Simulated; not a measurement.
Neutral darmstadtium, 110 electrons, occupied as [Rn] 5f14 6d9 7s1 (a chosen configuration; the ground configuration is not known). Method: Dirac Kohn-Sham, PBEsol, spin-unpolarised, spherical densities, finite nucleus; open shells fill j = l - 1/2 first; Fermi nuclear charge, rms radius 6.05 fm (estimated from 0.836 A^(1/3) + 0.57 fm); computed with a radial shooting solver on a logarithmic mesh with Libxc functionals.

Radial electron density D(r) = 4 pi r^2 rho(r):

```
   r/bohr * D(r) (the largest magnitude, 224, reaches the edge; | marks zero)
0.0007464 |           *
 0.001028 |                *
 0.001427 |                      *
 0.001965 |                             *
 0.002728 |                                     *
 0.003787 |                                           *
 0.005215 |                                               *
 0.007239 |                                              *
  0.00997 |                                          *
  0.01384 |                                        *
  0.01906 |                                           *
  0.02646 |                                                    *
  0.03644 |                                                    *
  0.05058 |                                             *
  0.06965 |                                                *
  0.09669 |                                                      *
   0.1332 |                                         *
   0.1848 |                                       *
   0.2566 |                                      *
   0.3534 |                   *
   0.4906 |                *
   0.6756 |             *
   0.9378 |      *
    1.291 |   *
    1.793 | *
    2.469 |*
    3.427 *
     4.72 *
    6.552 *
    9.023 *
```

D(r) has 5 maxima, at r = 0.00588, 0.0318, 0.0914, 0.217, 0.498 bohr, and minima at 0.0138, 0.0557, 0.158, 0.428 bohr, inside which lie 2.23, 10.56, 30.23, 63.50 electrons.

Time and hardware: the calculation behind this took 0.19 s of wall time on one thread (processor not recorded).
